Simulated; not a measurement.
Results of a calculation; reference values are marked as such.
Neutral nobelium, 102 electrons, occupied as [Rn] 5f14 7s2. Code: a radial shooting solver on a logarithmic mesh with Libxc functionals. Model: scalar-relativistic Kohn-Sham, PBE, spin-unpolarised, spherical densities, finite nucleus; Fermi nuclear charge, rms radius 5.9 fm (estimated from 0.836 A^(1/3) + 0.57 fm); hard spherical wall at 2 bohr.

Unscreened Slater integrals over Kohn-Sham orbitals (hartree). Empty in this configuration: 6d.

integral      value
F0(7s,7s)   0.72196
F0(7s,5f)   0.80539
G3(7s,5f)   0.11537
F0(7s,6p)   0.72113
G1(7s,6p)   0.10484
F0(7s,6s)   0.74911
G0(7s,6s)  0.071734
F0(7s,6d)   0.71024
G2(7s,6d)   0.15312
F0(5f,5f)   0.94699
F2(5f,5f)   0.49223
F4(5f,5f)   0.32712
F6(5f,5f)   0.24201
F0(5f,6p)   0.80458
F2(5f,6p)   0.38833
G2(5f,6p)   0.23668
G4(5f,6p)   0.18877
F0(5f,6s)   0.85140
G3(5f,6s)   0.27708
F0(5f,6d)   0.78589
F2(5f,6d)   0.35673
F4(5f,6d)   0.21935
G1(5f,6d)   0.16603
G3(5f,6d)   0.15999
G5(5f,6d)   0.13415
F0(6p,6p)   0.73669
F2(6p,6p)   0.43011
F0(6p,6s)   0.76279
G1(6p,6s)   0.50642
F0(6p,6d)   0.72154
F2(6p,6d)   0.40689
G1(6p,6d)   0.47226
G3(6p,6d)   0.32038
F0(6s,6s)   0.79700
F0(6s,6d)   0.74376
G2(6s,6d)   0.30051
F0(6d,6d)   0.71056
F2(6d,6d)   0.39834
F4(6d,6d)   0.28950

The calculation behind this took 0.2 s on one thread (processor not recorded).
